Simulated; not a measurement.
A geometry optimisation was started from the structure below. W(O)F4 (intended: SMILES [O]=[W]([F])([F])([F])[F]), all coordinates scaled by 0.88.

```xyz
6

W      0.0921    -0.0536     0.0864
O      1.0842    -0.6302     1.0083
F     -0.9948     0.5688    -0.9216
F      0.0524     1.4672     0.7085
F      0.9195    -0.2811    -1.3166
F     -1.1535    -1.0712     0.4350
```
Charge 0, spin multiplicity 1.

Task: Describe the outcome of relaxing it with PBE0/def2-TZVP with def2 ECPs, restricted.

Result: After 6 energy evaluations the energy has fallen by 832.2 kJ/mol and the intended bonds are there. The end point (C3v): minimum.

Final geometry:
```xyz
6

W      0.0733    -0.0421     0.0679
O      1.2198    -0.7027     1.1303
F     -1.2228     0.7034    -1.1327
F      0.0998     1.6120     0.8382
F      1.0714    -0.3486    -1.4288
F     -1.2417    -1.2220     0.5252
```

Another start of this set ends 88.4 kJ/mol lower at this level (same bonds; that end against this one: F–W 1.85 against 1.82/1.92 Å; sorted bond angles differing by up to 75°; C4v). Spin–orbit coupling is left out, which matters for heavy atoms. Bonds are judged by distance (1.2 times the sum of covalent radii, 1.32 for bridging hydrogen, 1.5 where pieces are held stiffly; atoms across a flat four-ring of two O, N, S or halogen bridges, and doubly bridged s-block atoms, are not joined).
